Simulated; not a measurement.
V4+, 19 electrons, occupied as [Ne] 3s2 3p5.75 3d1 4f0.25 (fractional occupations, a model configuration). Calculated with a radial shooting solver on a logarithmic mesh with Libxc functionals: non-relativistic Kohn-Sham, LDA (Slater exchange, Perdew-Wang correlation), spin-polarised, spherical densities, point nucleus; open shells are filled with parallel spins first.

Normalised radial functions P(r) = r R(r), r in bohr:

r,3s up,3d up,4f up
0.004976,0.1099,0.0000,0.0000
0.005701,0.1238,0.0000,0.0000
0.006531,0.1390,0.0000,0.0000
0.007483,0.1557,0.0000,0.0000
0.008573,0.1737,0.0001,0.0000
0.009822,0.1931,0.0001,0.0000
0.01125,0.2136,0.0001,0.0000
0.01289,0.2350,0.0002,0.0000
0.01489,0.2582,0.0003,0.0000
0.01706,0.2800,0.0004,0.0000
0.01954,0.3008,0.0007,0.0000
0.02239,0.3197,0.0010,0.0000
0.02565,0.3353,0.0014,0.0000
0.02939,0.3461,0.0021,0.0000
0.03367,0.3501,0.0030,0.0000
0.03858,0.3452,0.0044,0.0000
0.0442,0.3290,0.0064,0.0000
0.05104,0.2970,0.0093,0.0000
0.05848,0.2505,0.0133,0.0000
0.067,0.1863,0.0189,0.0000
0.07676,0.1039,0.0267,0.0001
0.08794,0.0040,0.0372,0.0001
0.1007,-0.1106,0.0515,0.0002
0.1154,-0.2346,0.0706,0.0003
0.1322,-0.3596,0.0956,0.0004
0.1515,-0.4745,0.1279,0.0007
0.175,-0.5700,0.1716,0.0011
0.2005,-0.6196,0.2230,0.0017
0.2297,-0.6149,0.2851,0.0026
0.2631,-0.5446,0.3584,0.0039
0.3015,-0.4033,0.4419,0.0059
0.3454,-0.1942,0.5338,0.0089
0.3957,0.0688,0.6306,0.0130
0.4533,0.3615,0.7271,0.0190
0.5194,0.6510,0.8167,0.0273
0.5998,0.9141,0.8956,0.0394
0.6872,1.0869,0.9465,0.0549
0.7873,1.1637,0.9676,0.0754
0.902,1.1391,0.9542,0.1021
1.033,1.0255,0.9055,0.1360
1.184,0.8501,0.8243,0.1782
1.356,0.6472,0.7167,0.2292
1.554,0.4499,0.5918,0.2883
1.78,0.2834,0.4609,0.3534
2.056,0.1541,0.3288,0.4244
2.356,0.0765,0.2211,0.4869
2.699,0.0331,0.1364,0.5368
3.092,0.0123,0.0762,0.5640
3.543,0.0038,0.0380,0.5588
4.059,0.0010,0.0166,0.5153
4.65,0.0002,0.0062,0.4359
5.327,0.0000,0.0020,0.3334
6.104,0.0000,0.0005,0.2268
7.049,0.0000,0.0001,0.1303
8.076,0.0000,0.0000,0.0660
9.252,0.0000,0.0000,0.0281
10.6,0.0000,0.0000,0.0099
12.14,0.0000,0.0000,0.0028

3s up: eigenvalue -125.83 eV, 2 radial nodes at r = 0.0884, 0.383 bohr, <r> = 0.925 bohr, 90 % of the charge inside 1.37 bohr. 3d up: eigenvalue -59.471 eV, 0 radial nodes, <r> = 1.05 bohr, 90 % of the charge inside 1.70 bohr. 4f up: eigenvalue -17.246 eV, 0 radial nodes, <r> = 3.64 bohr, 90 % of the charge inside 5.36 bohr.

The calculation behind this took 0.08 s of wall time on one thread (processor not recorded).
